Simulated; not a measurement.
The barium ion Ba4+, configuration [Kr] 4d9 5s2 5p4 6p1 (not the ground configuration).

Calculated with a radial shooting solver on a logarithmic mesh with Libxc functionals: Dirac Kohn-Sham, LDA (Slater exchange, VWN5 correlation), spin-unpolarised, spherical densities, finite nucleus; open shells are shared between the two j in proportion to 2j + 1; Fermi nuclear charge, rms radius 4.8378 fm.

Energy parts (hartree):
part                       energy
total                  -8124.9345
kinetic                 8671.3334
electron-nucleus      -19661.8067
Hartree                 3055.2528
exchange-correlation    -189.7140

Orbitals (lengths in bohr, moments of r in powers of bohr; <r^-3> diverges for s and p1/2):
[
 {"orbital": "1s1/2", "occ.": "2", "eigenvalue (hartree)": "-1368.780", "<r^-3>": "-"},
 {"orbital": "2s1/2", "occ.": "2", "eigenvalue (hartree)": "-218.1694", "<r^-3>": "-"},
 {"orbital": "2p1/2", "occ.": "2", "eigenvalue (hartree)": "-205.7462", "<r^-3>": "-"},
 {"orbital": "2p3/2", "occ.": "4", "eigenvalue (hartree)": "-191.7360", "<r^-3>": "6290"},
 {"orbital": "3s1/2", "occ.": "2", "eigenvalue (hartree)": "-47.72981", "<r^-3>": "-"},
 {"orbital": "3p1/2", "occ.": "2", "eigenvalue (hartree)": "-42.50436", "<r^-3>": "-"},
 {"orbital": "3p3/2", "occ.": "4", "eigenvalue (hartree)": "-39.79497", "<r^-3>": "1246"},
 {"orbital": "3d3/2", "occ.": "4", "eigenvalue (hartree)": "-30.59249", "<r^-3>": "202.7"},
 {"orbital": "3d5/2", "occ.": "6", "eigenvalue (hartree)": "-30.01388", "<r^-3>": "185.7"},
 {"orbital": "4s1/2", "occ.": "2", "eigenvalue (hartree)": "-10.97355", "<r^-3>": "-"},
 {"orbital": "4p1/2", "occ.": "2", "eigenvalue (hartree)": "-9.06265", "<r^-3>": "-"},
 {"orbital": "4p3/2", "occ.": "4", "eigenvalue (hartree)": "-8.48232", "<r^-3>": "267.8"},
 {"orbital": "4d3/2", "occ.": "3.6", "eigenvalue (hartree)": "-5.34192", "<r^-3>": "35.98"},
 {"orbital": "4d5/2", "occ.": "5.4", "eigenvalue (hartree)": "-5.24109", "<r^-3>": "32.69"},
 {"orbital": "5s1/2", "occ.": "2", "eigenvalue (hartree)": "-2.88086", "<r^-3>": "-"},
 {"orbital": "5p1/2", "occ.": "1.33333", "eigenvalue (hartree)": "-2.31483", "<r^-3>": "-"},
 {"orbital": "5p3/2", "occ.": "2.66667", "eigenvalue (hartree)": "-2.20945", "<r^-3>": "48.80"},
 {"orbital": "5d3/2", "occ.": "0", "eigenvalue (hartree)": "-1.39239", "<r^-3>": "5.103"},
 {"orbital": "5d5/2", "occ.": "0", "eigenvalue (hartree)": "-1.37815", "<r^-3>": "4.656"},
 {"orbital": "6s1/2", "occ.": "0", "eigenvalue (hartree)": "-1.14164", "<r^-3>": "-"},
 {"orbital": "6p1/2", "occ.": "0.333333", "eigenvalue (hartree)": "-0.96294", "<r^-3>": "-"},
 {"orbital": "6p3/2", "occ.": "0.666667", "eigenvalue (hartree)": "-0.93561", "<r^-3>": "12.80"},
 {"orbital": "7p1/2", "occ.": "0", "eigenvalue (hartree)": "-0.51894", "<r^-3>": "-"},
 {"orbital": "7p3/2", "occ.": "0", "eigenvalue (hartree)": "-0.50684", "<r^-3>": "5.683"}
]

The highest occupied level is 6p3/2 at -25.459 eV. The configuration is held as typed, so some empty levels lie below it. The density falls to 0.001 e/bohr^3 at r = 4.44 bohr. The electron density at the nucleus is 3.215e+05 e/bohr^3. Summed over all electrons, <r^2> = 44.56 bohr^2, which gives a Langevin (diamagnetic) susceptibility term of -35.3 x 10^-6 cm^3/mol.

Cost: the calculation behind this needed 0.2 s of wall time on one thread of Arm Neoverse N1. The host was shared with other jobs, which can slow a run.
